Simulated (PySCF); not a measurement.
## Substituent effects on chemical shifts

Parent skeleton `[CH3:1][C:2](=[O:3])[O:4][SiH3:5]`; one hydrogen on atom 5 is replaced by X. Hydrogens on one atom are averaged.

[PySCF 2.14: PBE0-D3(BJ)/def2-SVP geometry; σ from GIAO-PBE0/pcSseg-1; no solvent; one computed conformer; relativity neglected; fast rotation and ring inversion assumed for equivalent nuclei]

Chemical shifts δ = σref − σ; 13C (σref 184.41), 29Si (σref 351.99), 1H (σref 31.27) against TMS; 17O (σref 334.56) against H2O, all at this level.

Parent (X = H): C1 22.2, C2 177.9, O3 471.2, O4 201.7, Si5 -34.2, H(C1) 2.07, H(Si5) 4.74 ppm. Effects are Δδ = δ(X) − δ(H), positive for deshielding.

**Question.** Order these by the shift of O4, most shielded first.
A. X = NHSiH3
B. X = cPent
C. X = CCl3
D. X = ethynyl
E. X = NMe2
F. X = vinyl

**Answer.** F (-1.6 ppm), B (+10.1 ppm), D (+12.0 ppm), C (+21.0 ppm), E (+33.6 ppm), A (+36.2 ppm).

**Question.** Order these by the shift of C2, most shielded first.
A. X = cPent
B. X = CCl3
C. X = COOCH3

**Answer.** A (-1.3 ppm), C (+0.3 ppm), B (+2.4 ppm).

**Question.** Order these by the shift of Si5, most shielded first.
A. X = ethynyl
B. X = NMe2
C. X = NHSiH3
D. X = N=CH2
E. X = cPent

**Answer.** A (-11.9 ppm), C (+10.4 ppm), B (+15.7 ppm), D (+19.4 ppm), E (+29.5 ppm).

Unscaled 17O shifts of doubly bonded oxygen tend to come out too high, by tens of ppm or more. Experimental scales use liquid or dissolved standards, which lie at an offset from isolated H2O (liquid H2O: subtract about 36 ppm).

Run times: 10 timed runs behind this (PBE0/pcSseg-1 NMR shielding; inputs of 11 to 24 atoms) took 11 to 83 s of wall time each (median 42 s), on one thread of various Arm Neoverse and Intel Xeon processors. The hosts were shared with other jobs.
